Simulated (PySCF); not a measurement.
Gas-phase reaction: 2 Sn(OH)₂ + 2 H₂O + 2 C₃H₄ (propyne) → 2 SnH₂ + 3 CH₃COOH

Energies from PySCF, thermal terms from the rigid-rotor harmonic-oscillator model, ideal gas at 1 bar. † marks an energy on the PBE0/def2-TZVP geometry and frequencies. CCSD(T) freezes the core. All species are closed-shell singlets. Sn: scalar-relativistic def2 core potential, no spin-orbit coupling. Sn(OH)₂, SnH₂: computed as isolated molecules; such fragments, hydroxides, amides, oligomers or adducts are transient or little studied in the gas. CCSD(T) isn't extrapolated to the basis-set limit; its ΔH°(298 K) is -152.6 kJ in def2-SVP and 36.9 kJ in def2-TZVPP. The harmonic model lacks anharmonicity and excited electronic states, which grow with temperature; levels with a mode under 35 cm⁻¹ are left out. Internal rotation in Sn(OH)₂, CH₃COOH is treated as a harmonic vibration of one conformer, which makes the entropy rough.

ΔH° and ΔS° at 298 K: CCSD(T)/def2-TZVPP† 37 kJ, -138 J/K; HF/def2-TZVP† -65 kJ, -138 J/K; M06-2X/def2-TZVP† 53 kJ, -138 J/K.

Q: With the heat capacities included, give log10 K (1 bar) at 500, 600, 1000, 1600, 1800 K from CCSD(T)/def2-TZVPP†, HF/def2-TZVP†, M06-2X/def2-TZVP†.

A: 
```
T (K)  CCSD(T)/def2-TZVPP†  HF/def2-TZVP†  M06-2X/def2-TZVP†
-----  -------------------  -------------  -----------------
500                  -11.3           -0.7              -13.0
600                  -10.8           -1.9              -12.2
1000                  -9.9           -4.6              -10.7
1600                  -9.2           -5.9               -9.7
1800                  -9.0           -6.1               -9.5
```
